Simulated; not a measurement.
ZnMe(CCH) (C3H4Zn), 8 atoms. Hardware: 4 threads of Intel Xeon on a shared host.

Correlated methods freeze 12 core orbitals.

Question: How many basis functions does each of these runs have, and roughly what does it cost? r2SCAN-D4/def2-TZVP, charge 0 singlet, energy and forces, from earlier orbitals; MP2/def2-TZVP, charge 0 singlet, energy, from earlier orbitals; LDA (SPW92)/def2-TZVP, charge 0 singlet, energy, from earlier orbitals; PBE0-D4/def2-SVP, charge 0 singlet, energy with a search over starts; PBE0-D4/def2-TZVP, charge 1 doublet at the geometry of the charge 0 singlet, energy, from earlier orbitals; PBE-D4/def2-TZVP, charge 0 triplet at the geometry of the charge 0 singlet, energy, from earlier orbitals; PBE0-D4/def2-TZVP, charge 0 singlet, energy, from earlier orbitals; PBE0-D4/def2-SVP, charge 1 doublet at the geometry of the charge 0 singlet, energy with a search over starts; PBE-D4/def2-TZVP, charge 0 singlet, energy, from earlier orbitals; r2SCAN-D4/def2-TZVP, charge 0 triplet at the geometry of the charge 0 singlet, energy, from earlier orbitals; HF/def2-TZVP, charge 0 singlet, energy, from earlier orbitals; PBE0-D4/def2-SVP, charge -1 doublet at the geometry of the charge 0 singlet, energy with a search over starts.

Answer: Other jobs shared the machine, so times can vary by a factor of up to 3. A dash marks memory too small to be measured apart from the calling script's.

```csv
run,functions,fitting or Cholesky vectors,wall time,peak host memory (GiB)
"LDA (SPW92)/def2-TZVP, charge 0 singlet, energy, from earlier orbitals",165,1176,3 s,–
"HF/def2-TZVP, charge 0 singlet, energy, from earlier orbitals",165,1524,3.8 s,–
"PBE-D4/def2-TZVP, charge 0 singlet, energy, from earlier orbitals",165,1176,4.2 s,–
"PBE0-D4/def2-TZVP, charge 0 singlet, energy, from earlier orbitals",165,1257,5 s,–
"PBE0-D4/def2-SVP, charge 0 singlet, energy with a search over starts",93,945,5.5 s,–
"r2SCAN-D4/def2-TZVP, charge 0 singlet, energy and forces, from earlier orbitals",165,1176,6 s,–
"MP2/def2-TZVP, charge 0 singlet, energy, from earlier orbitals",165,1197,8.6 s,–
"PBE0-D4/def2-SVP, charge -1 doublet at the geometry of the charge 0 singlet, energy with a search over starts",93,979,12 s,–
"PBE0-D4/def2-TZVP, charge 1 doublet at the geometry of the charge 0 singlet, energy, from earlier orbitals",165,1257,30 s,0.71
"r2SCAN-D4/def2-TZVP, charge 0 triplet at the geometry of the charge 0 singlet, energy, from earlier orbitals",165,1176,42 s,–
"PBE-D4/def2-TZVP, charge 0 triplet at the geometry of the charge 0 singlet, energy, from earlier orbitals",165,1176,49 s,–
"PBE0-D4/def2-SVP, charge 1 doublet at the geometry of the charge 0 singlet, energy with a search over starts",93,945,81 s,–
```
